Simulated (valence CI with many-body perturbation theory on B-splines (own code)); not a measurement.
## Cn⁹⁺: what the settings do

Calculated by relativistic CI+MBPT: three valence electrons over a frozen Dirac-Fock core [Rn] 5f14, a basis of 6 s, 6 p, 5 d, 5 f, 1 g functions for each j, with the one-electron correlation potential Σ1, the two-electron term Σ2, the three-electron term Σ3, Breit, model QED; selected CI, second order for the rest, scaled by the run's own slope (own B-spline code, finite nucleus).

No measured levels were compared; by estimate terms of the open shell hold to 2 to 4 % of their energy, and close levels can change places. Only levels of the ground parity were solved; by the run's estimate the other parity begins above the list, which can be wrong where configurations are misplaced. The start configuration was taken from a lighter ion of the sequence.

The reference run has the lowest level (6d3/2^3) J=3/2 and an ionisation energy of 136.310 eV. Its largest variational space holds 3461 state functions.

Levels are named by their leading jj configuration (3d3/2^4 stands for four electrons in 3d with j = 3/2), which in mixed levels can hold well under half, so a name can repeat and another be missing. Letters in brackets count levels of one name in rising energy.

Changed runs:
A. QED terms on → off
B. three-electron term on → off
C. correlating orbitals by l 3 3 3 3 1 → 4 4 0 0 0; selection threshold (hartree) 2e-08 → 2e-07
D. closed core [Rn] 5f14 → [Rn] 5f14 6d1 (bad on purpose)

Excitation energies of the reference run in cm⁻¹, and shifts in cm⁻¹:

```
                    Level  Reference       A       B       C
(6d3/2^2 6d5/2) J=5/2 [a]      31310     -94     -14    -385
    (6d3/2^2 6d5/2) J=3/2      37231     -97     -69     +55
    (6d3/2^2 6d5/2) J=7/2      40975    -102     +16    +166
    (6d3/2^2 6d5/2) J=1/2      41769    -104     -67    +232
    (6d3/2^2 6d5/2) J=9/2      42442     -96    +3.9    +509
(6d3/2^2 6d5/2) J=5/2 [b]      62050    -117     +50    +860
(6d3/2 6d5/2^2) J=7/2 [a]      72258    -193    +8.6    -0.5
    (6d3/2 6d5/2^2) J=9/2      76423    -196     -22    +173
(6d3/2 6d5/2^2) J=3/2 [a]      80304    -205     +32    +215
    (6d3/2 6d5/2^2) J=1/2      81351    -223     -70    +300
   (6d3/2 6d5/2^2) J=11/2      86309    -197     +26    +990
(6d3/2 6d5/2^2) J=5/2 [a]      86323    -190    +110    +787
   Ionisation energy (eV)    136.310  -0.029  +0.006  -0.068
```

Run D: It gave no result: the perturbation theory needs a core of closed shells. The program said: "the core must hold closed shells only".

Run times: 4 of the runs behind this took 66 to 82 s of wall time each, on one thread of Arm Neoverse V1. The hosts were shared with other jobs, which can slow a run.
